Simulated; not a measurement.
Reaction (hydrogenolysis of a C–C bond): `CC1(O)[SiH2]S1` + H₂ → `OC1[SiH2]S1` + CH₄

Computed with an electronic-structure code on PBE0-D4/def2-TZVP structures; ΔE is electronic, products minus reactants. CCSD(T)/CBS adds triple-zeta CCSD(T) − MP2 to the extrapolated MP2 energy (def2 sets, frozen cores). This one scheme is used for every species. DFT in def2-TZVPP. One conformer a species, not always the lowest.

| level | ΔE (kJ/mol) |
| --- | --- |
| r2SCAN0 | -57.0 |
| RPA@PBE/def2-TZVPP | -52.1 |

What does CCSD(T)/CBS give? (Best estimate.)

Computed: -51.2 kJ/mol. The listed levels differ from it by -5.8, -0.9 kJ/mol.

What do rigid-rotor, harmonic-oscillator terms from PBE0-D4/def2-TZVP frequencies (298.15 K, 1 bar) make of the CCSD(T)/CBS value? (Estimate.)

The program gave: ΔZPE = +18.6 kJ/mol, ΔH = -35.4 kJ/mol, ΔS = 26 J/(mol·K), ΔG = -43.1 kJ/mol.

Largest T1 diagnostic among the species: 0.013.

From r2SCAN to r2SCAN0 (25 % exact exchange), in def2-TZVPP and without D4, ΔE moves by −4.3 kJ/mol. Leaving LDA and LC-ωPBE aside and taking each functional with its dispersion term where it has one, the values, not all of them listed here, spread over 18.1 kJ/mol, from BHLYP-D4 to revPBE-D4. LDA lies +13.1 kJ/mol from PBE without D4.

CCSD(T)/CBS has its own doubt, a few kJ/mol and more with outer-core shells, so smaller differences from it don't rank the levels.

Wall-clock times of runs on species here (2 to 11 atoms): revPBE-D4/def2-TZVPP single point (4 runs), 0.1 to 2.5 s each; PBE0-D4/def2-TZVP vibrational analysis (4 runs), 0.15 s to 2.3 min each. They ran on 2 to 4 threads of Arm Neoverse V1 or Arm Neoverse V2 (where recorded). Some hosts were shared with other jobs. The program was a development build.
